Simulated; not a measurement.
Dispersion coefficients C6 (hartree bohr^6) between ground-configuration atoms and ions, from the Casimir-Polder integral (3/pi) of alpha_A(iw) alpha_B(iw). Calculated with a radial shooting solver on a logarithmic mesh with Libxc functionals: scalar-relativistic Kohn-Sham, LDA (Slater exchange, Perdew-Wang correlation), spin-unpolarised, spherical densities, finite nucleus; Fermi nuclear charge, rms radius of each element as measured or else 0.836 A^(1/3) + 0.57 fm. Response by self-consistent Sternheimer equations with the Hartree and adiabatic LDA kernel, the relativistic mass of each level held fixed and spin-orbit coupling left out. For heavy and open-shell atoms this level of theory can miss by tens of per cent.

C6       Ru   No3+      V    Ra+     Cr    Bk+
Ru    560.3
No3+  118.1  43.21
V     674.9  125.9  830.0
Ra+   755.1  151.7  919.5   1029
Cr    590.8  110.3  727.7  809.2  640.2
Bk+   514.4  115.6  613.9  690.8  537.5  475.3

Static polarisabilities (bohr^3): Ru ([Kr] 4d7 5s1) 59.43, No3+ ([Rn] 5f13) 6.245, V ([Ar] 3d3 4s2) 79.32, Ra+ ([Rn] 7s1) 92.58, Cr ([Ar] 3d5 4s1) 75.28, Bk+ ([Rn] 5f9 7s1) 52.01. The combination rule 2 Ca Cb / ((alpha_b/alpha_a) Ca + (alpha_a/alpha_b) Cb) gives 590.4 for Cr-Ru, against 590.8 from the integral.

Timing: 6 timed runs behind this took 0.9 to 2.8 s of wall time each (median 1.9 s), on one thread (processor not recorded).
